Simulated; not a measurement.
Values are calculated unless marked as measured or tabulated.
Ag4+, configuration [Kr] 4d7 (the NIST ground configuration).

Code: a radial shooting solver on a logarithmic mesh with Libxc functionals. Model: scalar-relativistic Kohn-Sham, PBEsol, spin-unpolarised, spherical densities, finite nucleus; Fermi nuclear charge, rms radius 4.5454 fm.

Energy parts (hartree):
| part | energy |
|---|---|
| total | -5309.06737 |
| kinetic | 5515.19809 |
| electron-nucleus | -12745.85273 |
| Hartree | 2066.21420 |
| exchange-correlation | -144.62692 |

Orbitals (lengths in bohr, moments of r in powers of bohr; <r^-3> diverges for s and p1/2; r(max) is where P^2 peaks):
| orbital | occ. | eigenvalue (hartree) | <r> | r(max) | <r^-3> |
|---|---|---|---|---|---|
| 1s | 2 | -932.4468 | 0.03112 | 0.02017 | - |
| 2s | 2 | -139.1344 | 0.1350 | 0.1140 | - |
| 2p | 6 | -125.0476 | 0.1177 | 0.09116 | 3775 |
| 3s | 2 | -27.23550 | 0.3687 | 0.3328 | - |
| 3p | 6 | -22.60899 | 0.3677 | 0.3259 | 675.1 |
| 3d | 10 | -15.30884 | 0.3457 | 0.2736 | 92.29 |
| 4s | 2 | -5.55327 | 0.9006 | 0.8189 | - |
| 4p | 6 | -4.18874 | 0.9766 | 0.8700 | 116.9 |
| 4d | 7 | -2.20057 | 1.198 | 0.9964 | 10.92 |

The highest occupied level is 4d at -59.881 eV. For comparison, the ionisation energy in NIST's Atomic Spectra Database is 65 eV (theoretical). In exact Kohn-Sham theory the highest level is minus the ionisation energy, but local and semilocal functionals leave it too shallow, through self-interaction and a potential that decays too fast; potentials with the right tail come closer. The electron density at the nucleus is 1.491e+05 e/bohr^3 (large components only). Summed over all electrons, <r^2> = 22.95 bohr^2, which gives a Langevin (diamagnetic) susceptibility term of -18.2 x 10^-6 cm^3/mol.

Beside tabulated values, note that spin-unpolarised runs miss the spin-polarisation part of the exchange energy of open shells.

Timing: the calculation behind this took 0.09 s (wall time) on one thread (processor not recorded).
